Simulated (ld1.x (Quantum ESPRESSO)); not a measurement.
**LDA (PZ) TM dataset for silver (Ag), scalar-relativistic all-electron reference.**

| Property | Result |
| --- | --- |
| Element | silver (Ag) |
| Generator | ld1.x (Quantum ESPRESSO) 7.5 |
| Type | norm-conserving Troullier–Martins (Kleinman–Bylander form) |
| Functional | LDA (PZ) |
| Relativity | scalar-relativistic |
| Frozen core | [Ar] 3d10 |
| Valence charge | 19 |
| Reference configuration | 4s2 4p6 4d10 5s1 5p0 |
| Partial waves | 4s (bound): rc 1.30 bohr; 4p (bound): rc 1.50 bohr; 4d (bound): rc 1.15 bohr |
| Local potential | all-electron potential smoothed inside 0.95 bohr (lloc = -1) |
| Core correction | a·sin(br)/r model core inside 0.90 bohr |

Occupied shells without a wave of their own: 5s. They enter only through the test configuration that unscreens the potential, and ld1.x also counts them in the model core charge.

All-electron outer shells of the reference configuration (LDA (PZ), scalar-relativistic, ld1.x):

```csv
shell,level (eV),outermost node (bohr),outermost maximum (bohr)
3p,-557.22,0.15,0.32
3d,-358.91,–,0.27
4s,-95.08,0.44,0.82
4p,-58.67,0.44,0.87
4d,-7.66,0.43,1.04
5s,-4.72,1.11,2.49
5p,-0.85,1.25,3.67
```

(1) Does the generator finish with these settings?

Results:

(1) No. ld1.x (Quantum ESPRESSO) 7.5 stopped with "run_pseudo: Errors in PS-KS equation": the pseudo-atom solver did not find the valence states with the expected number of nodes, which is the usual sign of a ghost state. Before that it printed "Warning: n=2, l=0 expected 1 nodes, found 2".

Cost: the calculation behind this lasted 0.49 s of wall time on one thread (processor not recorded).
